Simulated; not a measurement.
Species: Pu. Configuration: [Rn] 5f6 7s2.

All-electron calculation, Dirac Kohn-Sham, BLYP, spin-unpolarised, spherical densities, finite nucleus; open shells fill j = l - 1/2 first; Fermi nuclear charge, rms radius 5.8948 fm. Program: a radial shooting solver on a logarithmic mesh with Libxc functionals.

Energy parts (hartree):
| part | energy |
|---|---|
| total | -29671.1084 |
| kinetic | 36709.2728 |
| electron-nucleus | -76924.5274 |
| Hartree | 11043.6461 |
| exchange-correlation | -499.4999 |

Orbitals (lengths in bohr, moments of r in powers of bohr):
orbital  occ.  eigenvalue (hartree)       <r^4>      <r>
1s1/2       2             -4478.923   1.750e-07  0.01323
2s1/2       2             -843.3554  0.00002347  0.05470
2p1/2       2             -814.8478  0.00001330  0.04413
2p3/2       4             -658.2281  0.00002605  0.05463
3s1/2       2             -214.2845   0.0008336   0.1425
3p1/2       2             -201.0751   0.0007026   0.1336
3p3/2       4             -164.7866    0.001146   0.1525
3d3/2       4             -143.6389   0.0007210   0.1313
3d5/2       6             -136.3620   0.0008284   0.1369
4s1/2       2             -55.19083     0.01674   0.3092
4p1/2       2             -49.15407     0.01692   0.3070
4p3/2       4             -39.59002     0.02632   0.3440
4d3/2       4             -29.92181     0.02726   0.3398
4d5/2       6             -28.17436     0.03077   0.3508
4f5/2       6             -15.45282     0.03160   0.3380
4f7/2       8             -14.98897     0.03350   0.3433
5s1/2       2             -12.27996      0.2945   0.6402
5p1/2       2              -9.88957      0.3501   0.6641
5p3/2       4              -7.56590      0.5514   0.7438
5d3/2       4              -4.05064      0.9212   0.8287
5d5/2       6              -3.70556       1.057   0.8570
6s1/2       2              -1.76869       7.423    1.423
6p1/2       2              -1.08190       12.52    1.598
6p3/2       4              -0.72176       23.88    1.864
7s1/2       2              -0.13692       609.0    4.143
5f5/2       6              -0.06860       23.80    1.438
5f7/2       0              -0.03232       40.96    1.528

The highest occupied level is 5f5/2 at -1.867 eV. The density falls to 0.001 e/bohr^3 at r = 5.23 bohr. The electron density at the nucleus is 7.247e+06 e/bohr^3. Summed over all electrons, <r^2> = 98.59 bohr^2, which gives a Langevin (diamagnetic) susceptibility term of -78.1 x 10^-6 cm^3/mol. For comparison, the ionisation energy in NIST's Atomic Spectra Database is 6.026 eV (measured). In exact Kohn-Sham theory the highest level is minus the ionisation energy, but local and semilocal functionals leave it too shallow, through self-interaction and a potential that decays too fast; potentials with the right tail come closer.

Beside tabulated values, note that spin-unpolarised runs miss the spin-polarisation part of the exchange energy of open shells.

Run time: the run behind this needed 0.27 s of wall time on one thread (processor not recorded).
